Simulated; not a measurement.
Species: Bk XLIV. Configuration: [Kr] 4d10 4f7 6d1 (not the ground configuration). Calculated with a radial shooting solver on a logarithmic mesh with Libxc functionals: non-relativistic Kohn-Sham, SCAN, spin-polarised, spherical densities, point nucleus; open shells are filled with parallel spins first (spin-orbit coupling, left out, can overturn this in heavy ions); meta-GGA in the generalised Kohn-Sham scheme; relativity is left out, which matters for an element this heavy.

Unscreened Slater integrals over Kohn-Sham orbitals (cm^-1). They are taken over the spin-up orbitals.

integral    value
F0(6d,6d)  212990
F2(6d,6d)  111500
F4(6d,6d)   78308
F0(6d,4f)  285020
F2(6d,4f)   63960
F4(6d,4f)   30786
G1(6d,4f)   13853
G3(6d,4f)   16703
G5(6d,4f)   15074
F0(6d,4d)  281890
F2(6d,4d)   67660
F4(6d,4d)   32785
G0(6d,4d)   12495
G2(6d,4d)   17451
G4(6d,4d)   16000
F0(6d,4p)  280180
F2(6d,4p)   68297
G1(6d,4p)   11956
G3(6d,4p)   14053
F0(4f,4f)  695060
F2(4f,4f)  372340
F4(4f,4f)  244080
F6(4f,4f)  178940
F0(4f,4d)  654790
F2(4f,4d)  325700
F4(4f,4d)  210960
G1(4f,4d)  326330
G3(4f,4d)  227310
G5(4f,4d)  167670
F0(4f,4p)  641640
F2(4f,4p)  318480
G2(4f,4p)  237150
G4(4f,4p)  177210
F0(4d,4d)  631820
F2(4d,4d)  323700
F4(4d,4d)  220420
F0(4d,4p)  620160
F2(4d,4p)  318590
G1(4d,4p)  386990
G3(4d,4p)  250280
F0(4p,4p)  611210
F2(4p,4p)  320360

Derived for the open shells (J is the average intra-shell exchange parameter used in DFT+U). 4f: F4/F2 = 0.656, F6/F2 = 0.481, J = (286 F2 + 195 F4 + 250 F6)/6435 = 30900 cm^-1. 6d: Racah B = F2/49 - 5 F4/441 = 1388 cm^-1, C = 35 F4/441 = 6215 cm^-1, C/B = 4.48, F4/F2 = 0.702, J = (F2 + F4)/14 = 13560 cm^-1.

Timing: the run behind this took 0.15 s of wall time on one thread (processor not recorded).
